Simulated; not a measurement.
Total energies of Cu(CO)(CN) (CuC₂NO) from the program at PBE-D4/def2-TZVP, gas phase (1 Eh = 27.2114 eV = 2625.5 kJ/mol). The reference geometry is relaxed at PBE0-D4/def2-SVP.

```
atom   x (Å)   y (Å)   z (Å)
 Cu1  -0.017   0.016  -0.007
  C2  -1.128   1.363   0.576
  O3  -1.803   2.187   0.946
  C4   1.120  -1.357  -0.579
  N5   1.828  -2.209  -0.936
```

```tsv
state	geometry	energy (Eh)
charge 0 singlet	reference	-1846.34777
charge 1 doublet	reference	-1845.96432
charge 1 doublet	relaxed at PBE0-D4/def2-SVP	-1845.96547
free Cu atom (doublet)	–	-1640.24447
free C atom (triplet)	–	-37.79597
free O atom (triplet)	–	-75.00967
free N atom (quartet)	–	-54.53214
```

Question: Work out the vertical ionisation energy to the doublet.

Answer: E(charge 1 doublet) − E(charge 0 singlet) = -1845.96432 − (-1846.34777) = 0.38345 Eh = 10.43 eV. For comparison, −ε of the highest occupied level is 7.17 eV at this level, 3.26 eV less.

Question: How much does the charge 1 doublet relax, and what is the adiabatic ionisation energy?

Answer: Relaxation: -1845.96432 − (-1845.96547) = 0.00115 Eh = 0.03 eV. Adiabatic ionisation energy: 0.38230 Eh = 10.40 eV, without zero-point energy. 

Question: What is the binding energy per atom against free atoms?

Answer: Atoms: 1 × (-1640.24447) + 2 × (-37.79597) + 1 × (-75.00967) + 1 × (-54.53214) = -1845.37822 Eh. Binding: -1845.37822 − (-1846.34777) = 0.96955 Eh = 26.38 eV, or 5.28 eV for each of 5 atoms (no zero-point energy, no counterpoise term).

Time and hardware: 3 timed runs behind this (PBE-D4/def2-TZVP single point; inputs of 5 atoms) took 1.1 to 2.3 s of wall time each, on 4 threads of AMD EPYC 7B13. Launch command: `dft run in.yaml --threads 4 --pin off --events-out ev --progress --plain --max-ram 3916MiB`. The hosts were shared with other jobs. The program was a development build.
